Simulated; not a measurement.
Reactions of `O[SiH2]C[AsH2]`.

Computed with an electronic-structure code on PBE0-D4/def2-TZVP structures; ΔE is electronic, products minus reactants. CCSD(T)/CBS adds triple-zeta CCSD(T) − MP2 to the extrapolated MP2 energy (def2 sets, frozen cores). This one scheme is used for every species, atoms too. Open shells (•) are unrestricted, without spin–orbit coupling. Spin–orbit coupling would lower the free atoms: a little for C, O, Si. Bonds to As, Ge are less sure, by a few kJ/mol each and by 10 to 20 or more in all where they break to atoms, as the def2 sets lack core-valence functions. Scalar relativity is left out up to krypton. One conformer a species, not always the lowest.

(1) Order these by ΔE at CCSD(T)/CBS, lowest first. (An estimate is asked.)
A. `O[SiH2]C[AsH2]` + H₂O → `OC[SiH2]O` + `[AsH3]`
B. `O[SiH2]C[AsH2]` → As• + C• + 7 H• + O• + Si•
C. `O[SiH2]C[AsH2]` + `[OH][GeH2][NH][SiH3]` → `O[SiH2][NH][GeH2][OH]` + `[SiH3]C[AsH2]`
D. `O[SiH2]C[AsH2]` + `FB(Cl)C[SiH3]` → `O[SiH2]B(F)Cl` + `[SiH3]CC[AsH2]`
E. `O[SiH2]C[AsH2]` → `CO[AsH][SiH3]`
F. `O[SiH2]C[AsH2]` + `CC(=O)[SiH3]` → `O=C([SiH3])[AsH2]` + `CC[SiH2]O`
G. `O[SiH2]C[AsH2]` + `C[Si]Cl` → `C[SiH2]C[AsH2]` + `O[Si]Cl`
H. `O[SiH2]C[AsH2]` + H₂ → `[AsH3]` + `C[SiH2]O`

Largest T1 diagnostic: 0.015, for `O=C([SiH3])[AsH2]`.

## Answers

(1) G (-0.58 eV), H (-0.45 eV), C (-0.18 eV), F (+0.32 eV), A (+1.01 eV), D (+1.13 eV), E (+1.81 eV), B (+37.76 eV).

Wall-clock times of runs on species here (2 to 13 atoms): PBE0-D4/def2-TZVP relaxation (19 runs), 0.15 s to 2.6 min each on 2 to 4 threads, plus one NVIDIA H100 GPU for one of the runs; PBE0-D4/def2-TZVP vibrational analysis (12 runs), 0.15 s to 13 min each on 2 to 4 threads. They ran on various AMD EPYC, Arm Neoverse and Intel Xeon processors (where recorded). Some hosts and some GPUs were shared, and the program was a development build.
